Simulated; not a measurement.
Reactions of CH5ClO2Si2, SMILES `O=C[SiH2][SiH](O)Cl`.

Program: an electronic-structure code. Geometries: PBE0-D4/def2-TZVP. ΔE: electronic, gas phase. CBS: MP2 limit from def2 TZ/QZ plus the TZ coupled-cluster correction, frozen cores. This one scheme is used for every species. DFT in def2-TZVPP. For Ge outer-core shells are correlated without core-valence functions, which leaves a few kJ/mol of doubt a bond. Scalar relativity is left out up to krypton. Each species was taken in one conformer, which may not be the lowest.

```
                                                                                 reaction  CCSD(T)/CBS(def2) (kcal/mol)
  `O=C[SiH2][SiH](O)Cl` + `O[SiH](O)S[SiH3]` → `O[SiH](O)S[SiH](O)Cl` + `O=C[SiH2][SiH3]`                             ?
                                         `O=C[SiH2][SiH](O)Cl` → `O=C[SiH2]Cl` + `O[SiH]`                          46.5
                                            `O=C[SiH2][SiH](O)Cl` → `O=C[SiH](Cl)O[SiH3]`                         -27.8
        `O=C[SiH2][SiH](O)Cl` + `[SiH3]OC1=CC1` → `O=C[SiH2]O[SiH3]` + `O[SiH](Cl)C1=CC1`                         -53.2
                          `O=C[SiH2][SiH](O)Cl` + SiH₄ → `O[SiH](Cl)[SiH2][SiH3]` + `C=O`                             ?
`O=C[SiH2][SiH](O)Cl` + `N[SiH2][GeH2][Cl]` → `N[SiH2][SiH2]C=O` + `O[SiH](Cl)[GeH2][Cl]`                           0.6
              `O=C[SiH2][SiH](O)Cl` + `OBN[SiH2]O` → `O[SiH2]N[SiH](O)Cl` + `O=C[SiH2]BO`                           5.5
                    `O=C[SiH2][SiH](O)Cl` + `CB(C)Cl` → `O[SiH](Cl)[SiH2]Cl` + `CB(C)C=O`                          -1.8
                               `O=C[SiH2][SiH](O)Cl` + HCl → `O[SiH](Cl)[SiH2]Cl` + `C=O`                         -26.3
                                            `O=C[SiH2][SiH](O)Cl` → `[SiH3]O[Si]1(Cl)CO1`                             ?
```

Problem. Fill in the missing values. (Estimate.)

Solution. The program gave: `O=C[SiH2][SiH](O)Cl` + `O[SiH](O)S[SiH3]` → `O[SiH](O)S[SiH](O)Cl` + `O=C[SiH2][SiH3]`: -5.1 kcal/mol; `O=C[SiH2][SiH](O)Cl` + SiH₄ → `O[SiH](Cl)[SiH2][SiH3]` + `C=O`: -6.7 kcal/mol; `O=C[SiH2][SiH](O)Cl` → `[SiH3]O[Si]1(Cl)CO1`: -36.1 kcal/mol.

Largest T1 diagnostic: 0.017, for `O=C[SiH2]BO`.

Wall times of runs on species here (2 to 12 atoms): PBE0-D4/def2-TZVPP single point (24 runs), 0.2 to 13 s each on 2 to 4 threads, plus one NVIDIA H100 GPU for 2 of the runs; PBE0-D4/def2-TZVP relaxation (24 runs), 0.65 s to 3.5 min each on 2 to 4 threads, plus one NVIDIA H100 GPU for 2 of the runs; CCSD(T)/def2-TZVPP single point (24 runs), 0.25 s to 5.7 min each on 2 to 4 threads, plus one NVIDIA H100 GPU for 2 of the runs; PBE0-D4/def2-TZVP vibrational analysis (18 runs), 1.5 s to 4.7 min each on 2 to 4 threads. They ran on various AMD EPYC, Arm Neoverse and Intel Xeon processors (where recorded). Some hosts and some GPUs were shared, so the times are rough. The program was a development build.
